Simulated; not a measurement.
Relaxation path of Al(Et)2 (ligands placed rigidly round Al1: linear). Level of theory: PBE0/def2-TZVP, unrestricted.

```xyz
15

Al    -0.0131    -0.0243    -0.0402
C     -0.0131    -0.0243     1.9947
C     -0.3829    -1.3595     2.6593
H     -0.6462     0.7679     2.4201
H      1.0183     0.2441     2.2946
H      0.2249    -2.1703     2.2598
H     -1.4276    -1.6028     2.4694
H     -0.2353    -1.3227     3.7383
C     -0.0131    -0.0243    -2.0791
C      0.3720     1.3770    -2.5897
H     -0.9908    -0.3021    -2.5032
H      0.6974    -0.7604    -2.4873
H      1.3542     1.6655    -2.2095
H     -0.3479     2.1230    -2.2463
H      0.4034     1.4134    -3.6809
```
Charge 0, spin multiplicity 2.

Energy above the end point at the optimiser's evaluations (trial steps that it rejected included):

(evaluation, kcal/mol): (1, 30.61); (2, 18.34); (3, 12.12); (4, 8.53); (5, 5.69); (6, 3.42); (7, 1.76); (8, 0.66); (9, 0.23); (10, 0.17); (11, 0.02); (12, 0.00); (13, 0.00)

Distances along the way (Å):

```tsv
evaluation	Al1–C9	Al1–C2	C9–C10
1	2.04	2.03	1.54
3	2.03	2.03	1.54
5	2.01	2.00	1.55
8	1.98	1.98	1.53
10	1.98	1.98	1.53
13	1.98	1.99	1.52
```

Outcome: the intended bonds are there, in a shape that is bent, 119°; not proven a minimum (small imaginary modes left: 20i cm⁻¹) (C1, close to Cs). <S²> = 0.75.
